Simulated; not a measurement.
Kinetic energies: the exact non-interacting value of the Kohn-Sham orbitals and orbital-free approximations, as 100 (|E| - |E exact|)/|E exact|, negative where the magnitude is too small. Species: Ag [Kr] 4d10 5s1; Th4+ [Rn]; Au [Xe] 4f14 5d10 6s1. Calculated with a radial shooting solver on a logarithmic mesh with Libxc functionals: non-relativistic Kohn-Sham, PBE, spin-polarised, spherical densities, point nucleus. Every spin shell is full or empty, so the densities are truly spherical. Functionals are evaluated on that one density, not self-consistently.

| functional | Ag | Th4+ | Au |
|---|---|---|---|
| exact (hartree) | 5197.38 | 24356.2 | 17864.8 |
| Thomas-Fermi | -5.39 | -4.43 | -4.65 |
| von Weizsacker | -57.59 | -65.97 | -64.44 |
| TF + vW/9 | -0.67 | -0.65 | -0.69 |
| TF + vW/5 | +3.10 | +2.38 | +2.47 |
| LC94 | +0.08 | +0.04 | +0.01 |
| revAPBEK | +0.32 | +0.19 | +0.17 |
| Perdew 92 | -0.66 | -0.64 | -0.69 |
| Thakkar | -0.54 | -0.80 | -0.79 |
| Pearson | -0.93 | -0.79 | -0.85 |
| LKT | +19.65 | +15.24 | +15.98 |
| PG1 | +15.45 | +11.87 | +12.45 |
| DePristo-Kress | -0.08 | -0.19 | -0.21 |
| Ernzerhof | -0.39 | -0.45 | -0.48 |

Time and hardware: 3 timed runs behind this took 0.34 to 0.46 s of wall time each, on one thread (processor not recorded).
